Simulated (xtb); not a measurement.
O₄Os, charge +1, doublet, geometry from GFN2-xTB (such geometries of metal compounds can be far from the true shape) (the multiplicity is a formal guess).

Input for xtb:
```
$ xtb mol.xyz --gfn 1 --chrg 1 --uhf 1 --json

# file mol.xyz
5

Os    -0.00000000     0.00000000     0.00000000
O      1.11321577     0.65860650    -0.97578716
O      0.73878417    -0.82068684     1.18568272
O     -0.93664588    -1.00978647    -0.85334532
O     -0.91535405     1.17186681     0.64344976
```

Question: What does this run give for the Mulliken partial charges in atom order, total energy?

Answer: 
partial charges in atom order: Os1 3.34, O2 -0.59, O3 -0.59, O4 -0.59, O5 -0.59
total energy: -21.3717 Eh

The run spreads the missing electron evenly over three degenerate orbitals (occupation 1.67 each) at a tetrahedral geometry, which keeps the four oxygens alike. A single doublet configuration, free to distort, need not do so.
